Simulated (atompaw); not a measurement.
**Pr PAW (atompaw): all-electron and pseudo phase curves**

Pr (Z = 59), PAW, made with atompaw 4.2.0.5 (LDA (PW92), scalar-relativistic). Core [Kr] 4d10, reference 4f3 5s2 5p6 5d0 6s2 6p0. Waves: 5s (bound): rc 2.80 bohr; 6s (bound): rc 3.00 bohr; 5p (bound): rc 2.40 bohr; 6p (bound, empty): rc 2.75 bohr; 5d (bound, empty): rc 3.00 bohr; 5d channel at 0.15 Ry: rc 3.00 bohr; 4f (bound): rc 1.65 bohr; 4f channel at 0.75 Ry: rc 1.65 bohr. Local part: bessel scheme, radius 2.25 bohr. Core correction: smooth core density matched at 1.70 bohr. Augmentation charge: sinc compensation charge, radius 1.50 bohr; PAW radius 3.00 bohr; waves and projectors: custom polynom2 7 10 vanderbiltortho.

The phase is arctan(r·u′/u) with u = r·R(r), unwrapped; energies in Ry, scanned from -5 to 5 Ry. A pole is an energy at which the radial function vanishes at the test radius. The pseudo phase is shifted by a multiple of π to meet the all-electron one at the reference energy, and phase errors are pseudo minus all-electron; the curves can meet again beyond the range given. Levels narrower than the energy grid can be missing from the lists of poles.

| channel | radius (bohr) | reference energy (Ry) | poles, all-electron | poles, pseudo | unbroken range about the reference energy with phases within 0.05 rad | phase error 1 Ry above the reference energy (rad) |
| --- | --- | --- | --- | --- | --- | --- |
| s | 3.02 | -0.26 | -2.80, 2.74 | -2.80, 2.15 | below 1.7 | -0.045 |
| p | 3.02 | -0.09 | -1.37, 3.96 | -1.37, 1.58 | below 0.6 | -0.397 |
| d | 3.02 | -0.16 | 0.72 | 0.72 | below 2.5 | +0.000 |
| f | 3.02 | -0.11 | -0.04, 3.33 | -0.04, 3.50 | below 4.3 | +0.000 |

Phases in the p channel:

```
E (Ry)  all-electron  pseudo
 -5.00         1.408   1.406
 -4.52         1.397   1.394
 -4.04         1.383   1.380
 -3.56         1.365   1.361
 -3.08         1.337   1.333
 -2.60         1.289   1.285
 -2.12         1.154   1.148
 -1.64        -1.018  -1.019
 -1.16        -1.669  -1.670
 -0.68        -1.780  -1.781
 -0.20        -1.875  -1.875
  0.28        -2.022  -2.027
  0.76        -2.376  -2.527
  1.24        -3.415  -4.285
  1.72        -4.210  -4.816
  2.20        -4.464  -5.191
  2.68        -4.577  -6.114
  3.16        -4.642  -7.138
  3.64        -4.687  -7.464
  4.12        -4.723  -7.597
  4.60        -4.756  -7.670
```

The atompaw run behind this needed 33 s of wall time on one thread (processor not recorded).
